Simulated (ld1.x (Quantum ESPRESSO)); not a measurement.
## radium: TM pseudisation with PBE, scalar-relativistic reference atom.

* Element: radium (Ra)
* Generator: ld1.x (Quantum ESPRESSO) 7.5
* Type: norm-conserving Troullier–Martins (Kleinman–Bylander form)
* Functional: PBE
* Relativity: scalar-relativistic
* Frozen core: [Rn]
* Valence charge: 2
* Reference configuration: 6d1 7s1 7p0
* Partial waves: 7p (bound, empty): rc 4.20 bohr; 6d (bound): rc 4.20 bohr; 7s (bound): rc 3.90 bohr
* Local potential: the s channel
* Core correction: a·sin(br)/r model core, default radius (core density twice the valence density)

Poles of the logarithmic derivatives, all-electron (AE) and pseudo (PS). s: poles at 0.5, 3.6 (AE) and 0.4, 2.3, 4.7 (PS) Ry. p: poles at -1.2, 1.2, 4.6 (AE) and 0.9, 4.6 (PS) Ry. d: poles at 0.2, 2.5 (AE) and 0.2, 3.0 (PS) Ry. Test radius 4.56 bohr.

* Cutoffs needed: 6 Ry and 8 Ry (the cutoffs (Ry, on a coarse ladder) from which the occupation-weighted sum of valence levels, in a spherical-Bessel basis at the reference potential, stays within 10 and 1 mRy of its value at 400 Ry)
* Ghost test: no extra level below or beside the all-electron valence levels (p, d, s, f tested) (spherical-Bessel basis up to 400 Ry, 20 bohr box)
* Largest excitation error: -64 meV (all-electron minus pseudo) for 6d0 7s0 7p2, out of 7 test configurations

The calculation behind this needed 9.2 s (wall time) on one thread (processor not recorded).
